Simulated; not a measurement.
Am91+, configuration [He] 2s2.

All-electron calculation, Dirac Kohn-Sham, exchange-only PBE, spin-unpolarised, spherical densities, finite nucleus; Fermi nuclear charge, rms radius 5.9048 fm. Program: a radial shooting solver on a logarithmic mesh with Libxc functionals.

Energy parts (hartree):
total: -12999.2667
kinetic: 18077.2031
electron-nucleus: -31262.9565
Hartree: 287.3795
exchange: -100.8927

Orbitals (lengths in bohr, moments of r in powers of bohr; r(max) is where P^2 peaks; r(90%) holds 90 % of the orbital's charge):
| orbital | occ. | eigenvalue (hartree) | <r^4> | r(max) | r(90%) |
|---|---|---|---|---|---|
| 1s1/2 | 2 | -5083.646 | 1.620e-07 | 0.007650 | 0.0241 |
| 2s1/2 | 2 | -1285.850 | 0.00001871 | 0.04518 | 0.0821 |
| 2p1/2 | 0 | -1274.626 | 0.00001013 | 0.03162 | 0.0702 |
| 2p3/2 | 0 | -1092.414 | 0.00001952 | 0.04047 | 0.0829 |
| 3s1/2 | 0 | -543.3701 | 0.0004683 | 0.1197 | 0.182 |

The highest occupied level is 2s1/2 at -34990 eV. The density falls to 0.001 e/bohr^3 at r = 0.22 bohr. The electron density at the nucleus is 7.459e+06 e/bohr^3. For comparison, the ionisation energy in NIST's Atomic Spectra Database is 35100 eV (theoretical). In exact Kohn-Sham theory the highest level is minus the ionisation energy; the functional's error, spin-orbit coupling or QED terms that a run lacks, the filling of open shells and the uncertainty of a tabulated value can all part the two. Summed over all electrons, <r^2> = 0.006979 bohr^2, which gives a Langevin (diamagnetic) susceptibility term of -0.00553 x 10^-6 cm^3/mol.

The run behind this took 0.03 s of wall time on one thread (processor not recorded).
